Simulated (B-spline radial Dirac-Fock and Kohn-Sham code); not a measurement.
**Binding energies of Pu⁵⁶⁺**

System: Pu⁵⁶⁺ in the configuration 1s2 2s2 2p6 3s2 3p6 3d10 4s2 4p6 4d2; nuclear rms radius 5.8948 fm (A = 244).

Model: Dirac-Fock ΔSCF + Breit + QED. Program: a radial B-spline solver. Electron correlation is not included. Energies are counted from the vacuum level.

All terms are in eV, carry their sign (relaxation lowers the binding energy) and add up to the binding energy; ⟨r⟩ is the mean radius of the orbital in the initial state.

```
subshell  −ε (Koopmans)  relaxation    Breit  self-energy  vacuum polarisation  binding energy  ⟨r⟩ (bohr)
       K       125807.4      -68.13  -520.73      -372.71                95.98        124941.8       0.013
      L1        26400.7      -27.16   -66.81       -61.94                15.42         26260.2       0.055
      L2        25564.9      -32.70  -108.70        -6.10                 1.95         25419.4       0.044
      L3        21293.1      -26.72   -57.73        -5.75                -0.45         21202.4       0.055
      M1         8996.0       -6.69   -14.68       -14.98                 3.72          8963.4       0.141
      M2         8625.2       -7.73   -23.67        -1.89                 0.53          8592.4       0.132
      M3         7593.6       -6.06   -12.20        -1.63                -0.14          7573.6       0.149
      M4         7024.3       -8.16   -10.69         0.90                -0.16          7006.2       0.129
      M5         6817.5       -7.48    -7.33         0.38                -0.15          6803.0       0.134
      N1         4208.4       -0.97    -4.80        -4.89                 1.22          4199.0       0.284
      N2         4031.7       -1.11    -7.54        -0.60                 0.18               ?       0.279
      N3         3691.4       -0.86    -3.84        -0.54                -0.05          3686.1       0.305
    N4,5         3409.9       -0.95    -2.49         0.17                -0.05          3406.6       0.298
```

Task: Which binding energy belongs in the row of N2?

Result: 4022.6 eV, the sum of the terms in that row (to rounding).

For the deepest level, K (1s), the Breit terms make up -0.417 % of the binding energy, QED -0.221 % and orbital relaxation -0.055 %.

Going to the tabulated ground configuration of the next ion removes an electron from N4,5 (4d), computed at 3406.6 eV. NIST lists 3449 ± 5 eV as the ionisation energy of this species (theoretical), +42.39 eV from the computed value. Where a p, d or f shell is open in either ion the computed value averages over both j values and all terms, while the table refers to the lowest levels; that difference holds spin-orbit splitting (largest in heavy or highly charged ions), term energies where several electrons share open shells, and correlation, and it can reach 10 % or more.
